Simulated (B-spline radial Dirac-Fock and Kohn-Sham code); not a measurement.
Sg 4s: cross section and angular parameters

System: atomic seaborgium in the configuration [Rn] 5f14 6d4 7s2 (predicted ground configuration); threshold 2413.6 eV (orbital energy of the model). Method: Dirac-Hartree-Slater photoionisation with a Latter tail; cross sections with all multipoles, angular parameters from the dipole term and its interference with E2. Computed with a radial atomic solver.

The run's input, task.json:

```json
{"items": [{
  "Z": 106,
  "q": 0,
  "cfg": [[1, 0, 2], [2, 0, 2], [2, 1, 6], [3, 0, 2], [3, 1, 6], [3, 2, 10], [4, 0, 2], [4, 1, 6], [4, 2, 10], [4, 3, 14], [5, 0, 2], [5, 1, 6], [5, 2, 10], [5, 3, 14], [6, 0, 2], [6, 1, 6], [6, 2, 4], [7, 0, 2]],
  "A": 269,
  "rrms": 5.9666,
  "do": "xps",
  "hv": [67.0, 89.8, 97.5, 99.2, 126.0, 139.0, 140.0, 300, 369.0, 400, 446.0, 568.0, 708.0, 776.0, 800, 805.0, 902.0, 1000, 2050.0, 2984.4, 3320.0, 4800.0, 5410.0, 8047.8, 9251.7, 9330.0, 9770.0, 12900.0, 15000]
}]}
```

Run with: `python xray2_run.py task.json out`

For linearly polarised light dσ/dΩ = σ/(4π) [1 + β P₂(cos θ) + (δ + γ cos²θ) sin θ cos φ], with θ from the polarisation vector and φ the angle between the beam and the projection of the electron momentum on the plane normal to the polarisation.

```
hν (eV)  σ (kb)      β      γ
 2984.4    11.1  0.966  1.180
   3320    9.80  1.066  1.214
   4800    6.01  1.306  1.133
   5410    5.09  1.363  1.062
 8047.8       ?      ?      ?
 9251.7    2.23  1.537  0.581
   9330    2.19  1.539  0.572
   9770    2.03  1.549  0.523
  12900    1.28  1.604  0.236
  15000   0.986  1.630  0.090
```

Question: Give the values at Cu Kα (8047.8 eV).

Answer: σ = 2.80 kb, β = 1.504, γ = 0.726.
